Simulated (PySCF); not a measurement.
ammonium with 1 NH3 (H₇N₂), SMILES N.[NH4+] (of its parts, which are bonded in the computed structure), charge +1, multiplicity 1. Atoms are numbered in the order given.

```xyz
9

N      0.0000     0.0000    -1.3017
H      0.8489    -0.4192    -1.6748
H     -0.0614     0.9448    -1.6748
H     -0.7875    -0.5256    -1.6748
H      0.0000     0.0000     0.0000
N      0.0000     0.0000     1.3017
H      0.8489     0.4192     1.6748
H     -0.7875     0.5256     1.6748
H     -0.0614    -0.9448     1.6748
```
Charge +1, spin multiplicity 1.

Geometry: PBE0-D3(BJ)/def2-TZVP. The geometry has at least one imaginary mode, so it is a saddle point at that level.

Two levels are set side by side: PBE/pcSseg-2 (PySCF) and KT2/pcSseg-2 (PySCF). GIAO shifts against NH3 (¹⁵N), TMS (¹H) at the same level; non-relativistic, no solvent, atoms listed together averaged. Differences are taken from unrounded values.

```csv
quantity,PBE
"δ(¹⁵N) of N1, N6 (ppm)",39.8
"δ(¹H) of H2, H3, H4, H7, H8, H9 (ppm)",2.56
δ(¹H) of H5 (ppm),22.73
```

Q: These are the PBE values. What does KT2 give? (An estimate is asked for; the answer gives what the named calculation found.)

A: 
| quantity | KT2 | PBE minus KT2 |
|---|---|---|
| δ(¹⁵N) of N1, N6 (ppm) | 37.2 | 2.6 |
| δ(¹H) of H2, H3, H4, H7, H8, H9 (ppm) | 2.62 | -0.06 |
| δ(¹H) of H5 (ppm) | 22.59 | 0.14 |

Rough cost on one machine, each run with all the roots and properties that it gave: KT2 against PBE within a factor of 2.
